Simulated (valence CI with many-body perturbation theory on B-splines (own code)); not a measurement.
## E1 line list for At⁷⁸⁺

Method: relativistic CI+MBPT: five valence electrons over a frozen Dirac-Fock core [He], radial functions for each j: 9 s, 9 p, 8 d, 6 f, 3 g, 1 h, with the one-electron correlation potential Σ1 (screened to all orders), the two-electron term Σ2, the three-electron term Σ3, Breit, model QED; selected single and double excitations, second order for the rest (own B-spline code, finite nucleus).

No measured spectrum was set against this ion. As an estimate, large intervals hold to a few tenths of a per cent, small ones and those within an open d or f shell to about a per cent. Among the levels kept, up to 1200 cm⁻¹ of a level comes from second order outside the variational space, and about a tenth of that is noise between levels of different J, which matters for small intervals.

Lines 201 to 250 of 259 in falling wavelength, among levels below 1173.9 Ry, chosen from the strongest by gf and those to the six lowest levels. Wavelengths and rates use the calculated energies. Electric multipoles are in the length gauge, E1 and E2 with the static RPA response of the core. Weak lines are less certain than strong ones. Lines between different terms over intervals too small for the method are left out, as are lines whose strength nearly cancels. The highest levels of a list are the least certain.

Levels are named by their leading jj configuration (3d3/2^4 stands for four electrons in 3d with j = 3/2), which in mixed levels can hold well under half, so a name can repeat and another be missing. Letters in brackets count levels of one name in rising energy.

| λ vac (nm) | Upper | Lower | A (s⁻¹) | S (a.u.) with core polarisation | S without |
| --- | --- | --- | --- | --- | --- |
| 0.09736 | (2s 2p1/2^2 2p3/2 3d3/2) J=5/2 [b] | (2s 2p1/2^2 2p3/2^2) J=5/2 | 7.89e+13 | 2.16e-04 | 2.16e-04 |
| 0.09695 | (2s^2 2p1/2 2p3/2 3d5/2) J=3/2 [a] | (2s^2 2p1/2 2p3/2^2) J=1/2 | 9.80e+13 | 1.76e-04 | 1.76e-04 |
| 0.09666 | (2s^2 2p1/2 2p3/2 3d5/2) J=3/2 [b] | (2s^2 2p1/2 2p3/2^2) J=1/2 | 2.51e+15 | 4.47e-03 | 4.47e-03 |
| 0.09661 | (2s^2 2p1/2 2p3/2 3d5/2) J=1/2 | (2s^2 2p1/2 2p3/2^2) J=1/2 | 2.69e+15 | 2.40e-03 | 2.40e-03 |
| 0.09660 | (2s^2 2p1/2 2p3/2 3d5/2) J=7/2 [a] | (2s^2 2p1/2 2p3/2^2) J=5/2 | 4.54e+13 | 1.62e-04 | 1.62e-04 |
| 0.09659 | (2s 2p1/2^2 2p3/2 3d5/2) J=5/2 | (2s 2p1/2^2 2p3/2^2) J=5/2 | 1.97e+15 | 5.26e-03 | 5.27e-03 |
| 0.09655 | (2s 2p1/2^2 2p3/2 3d5/2) J=7/2 | (2s 2p1/2^2 2p3/2^2) J=5/2 | 3.56e+15 | 1.27e-02 | 1.27e-02 |
| 0.09649 | (2s^2 2p1/2^2 3d5/2) J=5/2 | (2s^2 2p1/2^2 2p3/2) J=3/2 | 2.61e+15 | 6.95e-03 | 6.96e-03 |
| 0.09646 | (2s 2p1/2^2 2p3/2 3d5/2) J=3/2 | (2s 2p1/2^2 2p3/2^2) J=5/2 | 3.27e+14 | 5.79e-04 | 5.79e-04 |
| 0.09644 | (2s^2 2p1/2 2p3/2 3d5/2) J=3/2 [a] | (2s^2 2p1/2 2p3/2^2) J=5/2 | 1.23e+14 | 2.18e-04 | 2.18e-04 |
| 0.09642 | (2s^2 2p1/2 2p3/2 3d5/2) J=5/2 [a] | (2s^2 2p1/2 2p3/2^2) J=5/2 | 8.26e+14 | 2.19e-03 | 2.19e-03 |
| 0.09640 | (2s 2p1/2^2 2p3/2 3p3/2) J=3/2 [a] | (2s^2 2p1/2 2p3/2^2) J=1/2 | 3.92e+13 | 6.94e-05 | 6.94e-05 |
| 0.09629 | (2s^2 2p1/2 2p3/2 3d5/2) J=5/2 [b] | (2s^2 2p1/2 2p3/2^2) J=5/2 | 1.25e+15 | 3.30e-03 | 3.30e-03 |
| 0.09627 | (2s^2 2p1/2 2p3/2 3d5/2) J=3/2 [a] | (2s^2 2p1/2 2p3/2^2) J=3/2 | 1.73e+15 | 3.05e-03 | 3.05e-03 |
| 0.09625 | (2s^2 2p1/2 2p3/2 3d5/2) J=5/2 [a] | (2s^2 2p1/2 2p3/2^2) J=3/2 | 1.64e+15 | 4.34e-03 | 4.34e-03 |
| 0.09623 | (2s^2 2p1/2 2p3/2 3d5/2) J=7/2 [b] | (2s^2 2p1/2 2p3/2^2) J=5/2 | 4.17e+15 | 1.47e-02 | 1.47e-02 |
| 0.09620 | (2s 2p1/2^2 2p3/2 3p3/2) J=1/2 [a] | (2s^2 2p1/2 2p3/2^2) J=1/2 | 7.73e+11 | 6.79e-07 | 6.79e-07 |
| 0.09615 | (2s^2 2p1/2 2p3/2 3d5/2) J=3/2 [b] | (2s^2 2p1/2 2p3/2^2) J=5/2 | 2.91e+14 | 5.10e-04 | 5.10e-04 |
| 0.09613 | (2s^2 2p1/2 2p3/2 3d5/2) J=5/2 [b] | (2s^2 2p1/2 2p3/2^2) J=3/2 | 2.50e+15 | 6.57e-03 | 6.57e-03 |
| 0.09599 | (2s 2p1/2^2 2p3/2 3p3/2) J=7/2 | (2s^2 2p1/2 2p3/2^2) J=5/2 | 7.29e+13 | 2.55e-04 | 2.55e-04 |
| 0.09598 | (2s^2 2p1/2 2p3/2 3d5/2) J=3/2 [b] | (2s^2 2p1/2 2p3/2^2) J=3/2 | 6.51e+12 | 1.14e-05 | 1.14e-05 |
| 0.09594 | (2s^2 2p1/2 2p3/2 3d5/2) J=1/2 | (2s^2 2p1/2 2p3/2^2) J=3/2 | 2.43e+14 | 2.12e-04 | 2.12e-04 |
| 0.09590 | (2s 2p1/2^2 2p3/2 3p3/2) J=3/2 [a] | (2s^2 2p1/2 2p3/2^2) J=5/2 | 1.06e+13 | 1.84e-05 | 1.84e-05 |
| 0.09574 | (2s 2p1/2^2 2p3/2 3p3/2) J=5/2 [a] | (2s^2 2p1/2 2p3/2^2) J=5/2 | 1.57e+13 | 4.08e-05 | 4.08e-05 |
| 0.09573 | (2s 2p1/2^2 2p3/2 3p3/2) J=3/2 [a] | (2s^2 2p1/2 2p3/2^2) J=3/2 | 2.28e+13 | 3.96e-05 | 3.96e-05 |
| 0.09557 | (2s 2p1/2^2 2p3/2 3p3/2) J=5/2 [a] | (2s^2 2p1/2 2p3/2^2) J=3/2 | 5.67e+13 | 1.47e-04 | 1.47e-04 |
| 0.09554 | (2s 2p1/2^2 2p3/2 3p3/2) J=1/2 [a] | (2s^2 2p1/2 2p3/2^2) J=3/2 | 1.06e+11 | 9.09e-08 | 9.12e-08 |
| 0.09548 | (2s 2p1/2^2 2p3/2 3p3/2) J=3/2 [b] | (2s^2 2p1/2 2p3/2^2) J=1/2 | 2.57e+12 | 4.41e-06 | 4.41e-06 |
| 0.09543 | (2s 2p1/2^2 2p3/2 3p3/2) J=1/2 [b] | (2s^2 2p1/2 2p3/2^2) J=1/2 | 2.29e+13 | 1.96e-05 | 1.96e-05 |
| 0.09515 | (2s 2p1/2^2 2p3/2 3p3/2) J=5/2 [b] | (2s^2 2p1/2 2p3/2^2) J=5/2 | 3.73e+12 | 9.52e-06 | 9.52e-06 |
| 0.09498 | (2s 2p1/2^2 2p3/2 3p3/2) J=3/2 [b] | (2s^2 2p1/2 2p3/2^2) J=5/2 | 1.50e+12 | 2.53e-06 | 2.53e-06 |
| 0.09498 | (2s 2p1/2^2 2p3/2 3p3/2) J=5/2 [b] | (2s^2 2p1/2 2p3/2^2) J=3/2 | 1.52e+13 | 3.86e-05 | 3.86e-05 |
| 0.09482 | (2s 2p1/2^2 2p3/2 3p3/2) J=3/2 [b] | (2s^2 2p1/2 2p3/2^2) J=3/2 | 5.77e+12 | 9.71e-06 | 9.72e-06 |
| 0.09478 | (2s 2p1/2^2 2p3/2 3p3/2) J=1/2 [b] | (2s^2 2p1/2 2p3/2^2) J=3/2 | 2.81e+12 | 2.36e-06 | 2.36e-06 |
| 0.08670 | (2s^2 2p1/2 2p3/2 3s) J=3/2 [a] | (2s^2 2p1/2^2 2p3/2) J=3/2 | 4.65e+13 | 5.98e-05 | 5.96e-05 |
| 0.08663 | (2s^2 2p1/2 2p3/2 3s) J=1/2 | (2s^2 2p1/2^2 2p3/2) J=3/2 | 8.65e+13 | 5.55e-05 | 5.54e-05 |
| 0.08659 | (2s^2 2p1/2 2p3/2 3s) J=5/2 | (2s^2 2p1/2^2 2p3/2) J=3/2 | 8.66e+13 | 1.66e-04 | 1.66e-04 |
| 0.08654 | (2s^2 2p1/2 2p3/2 3s) J=3/2 [b] | (2s^2 2p1/2^2 2p3/2) J=3/2 | 5.15e+13 | 6.58e-05 | 6.57e-05 |
| 0.08360 | (2s 2p1/2^2 2p3/2 3p1/2) J=5/2 | (2s^2 2p1/2^2 2p3/2) J=3/2 | 9.36e+14 | 1.62e-03 | 1.62e-03 |
| 0.08360 | (2s 2p1/2^2 2p3/2 3p1/2) J=3/2 [a] | (2s^2 2p1/2^2 2p3/2) J=3/2 | 3.63e+14 | 4.18e-04 | 4.18e-04 |
| 0.08301 | (2s 2p1/2^2 2p3/2 3p1/2) J=1/2 | (2s^2 2p1/2^2 2p3/2) J=3/2 | 9.43e+14 | 5.32e-04 | 5.32e-04 |
| 0.08300 | (2s 2p1/2^2 2p3/2 3p1/2) J=3/2 [b] | (2s^2 2p1/2^2 2p3/2) J=3/2 | 6.01e+14 | 6.78e-04 | 6.78e-04 |
| 0.08078 | (2s^2 2p1/2 2p3/2 3d3/2) J=3/2 [a] | (2s^2 2p1/2^2 2p3/2) J=3/2 | 4.79e+14 | 4.98e-04 | 4.99e-04 |
| 0.08078 | (2s^2 2p1/2 2p3/2 3d3/2) J=5/2 [a] | (2s^2 2p1/2^2 2p3/2) J=3/2 | 9.82e+13 | 1.53e-04 | 1.53e-04 |
| 0.08073 | (2s^2 2p1/2 2p3/2 3d3/2) J=1/2 [a] | (2s^2 2p1/2^2 2p3/2) J=3/2 | 1.08e+14 | 5.63e-05 | 5.63e-05 |
| 0.08060 | (2s^2 2p1/2 2p3/2 3d3/2) J=5/2 [b] | (2s^2 2p1/2^2 2p3/2) J=3/2 | 3.35e+15 | 5.19e-03 | 5.19e-03 |
| 0.08057 | (2s^2 2p1/2 2p3/2 3d3/2) J=3/2 [b] | (2s^2 2p1/2^2 2p3/2) J=3/2 | 3.00e+15 | 3.09e-03 | 3.10e-03 |
| 0.08050 | (2s^2 2p1/2 2p3/2 3d3/2) J=1/2 [b] | (2s^2 2p1/2^2 2p3/2) J=3/2 | 3.40e+15 | 1.75e-03 | 1.75e-03 |
| 0.07970 | (2s^2 2p1/2 2p3/2 3d5/2) J=3/2 [a] | (2s^2 2p1/2^2 2p3/2) J=3/2 | 2.29e+12 | 2.29e-06 | 2.30e-06 |
| 0.07969 | (2s^2 2p1/2 2p3/2 3d5/2) J=5/2 [a] | (2s^2 2p1/2^2 2p3/2) J=3/2 | 7.78e+12 | 1.17e-05 | 1.17e-05 |

Cost: the run behind this took 2.8 min of wall time on one thread of Arm Neoverse V1. The host was shared, so the time is rough.
